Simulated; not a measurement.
All-electron atom: Fr+ in [Rn].

Calculated with a radial shooting solver on a logarithmic mesh with Libxc functionals: Dirac Kohn-Sham, OLYP, spin-unpolarised, spherical densities, finite nucleus; Fermi nuclear charge, rms radius 5.6951 fm.

Energy parts (eV):
total: -661953.81
kinetic: 787981.63
electron-nucleus: -1688624.18
Hartree: 250691.51
exchange-correlation: -12002.76

Orbitals (lengths in bohr, moments of r in powers of bohr; r(90%) holds 90 % of the orbital's charge):
| orbital | occ. | eigenvalue (eV) | <r^4> | r(90%) |
|---|---|---|---|---|
| 1s1/2 | 2 | -101097.5 | 2.629e-07 | 0.0273 |
| 2s1/2 | 2 | -18490.86 | 0.00003664 | 0.0969 |
| 2p1/2 | 2 | -17810.12 | 0.00002126 | 0.0843 |
| 2p3/2 | 4 | -14902.12 | 0.00003693 | 0.0969 |
| 3s1/2 | 2 | -4566.169 | 0.001310 | 0.236 |
| 3p1/2 | 2 | -4254.617 | 0.001121 | 0.227 |
| 3p3/2 | 4 | -3594.566 | 0.001679 | 0.251 |
| 3d3/2 | 4 | -3087.065 | 0.001080 | 0.226 |
| 3d5/2 | 6 | -2949.324 | 0.001215 | 0.233 |
| 4s1/2 | 2 | -1108.845 | 0.02754 | 0.502 |
| 4p1/2 | 2 | -970.5095 | 0.02847 | 0.507 |
| 4p3/2 | 4 | -803.3230 | 0.04150 | 0.557 |
| 4d3/2 | 4 | -578.9866 | 0.04541 | 0.571 |
| 4d5/2 | 6 | -547.8299 | 0.05059 | 0.587 |
| 4f5/2 | 6 | -254.1909 | 0.06219 | 0.617 |
| 4f7/2 | 8 | -246.5355 | 0.06570 | 0.625 |
| 5s1/2 | 2 | -226.4334 | 0.5610 | 1.06 |
| 5p1/2 | 2 | -175.5031 | 0.7059 | 1.13 |
| 5p3/2 | 4 | -139.5849 | 1.054 | 1.25 |
| 5d3/2 | 4 | -65.8962 | 2.162 | 1.49 |
| 5d5/2 | 6 | -60.8933 | 2.467 | 1.54 |
| 6s1/2 | 2 | -33.5115 | 17.71 | 2.52 |
| 6p1/2 | 2 | -20.7558 | 33.79 | 2.96 |
| 6p3/2 | 4 | -16.0816 | 57.92 | 3.39 |

The highest occupied level is 6p3/2 at -16.082 eV. The density falls to 0.001 e/bohr^3 at r = 4.21 bohr.

Time and hardware: the calculation behind this took 0.17 s on one thread (processor not recorded).
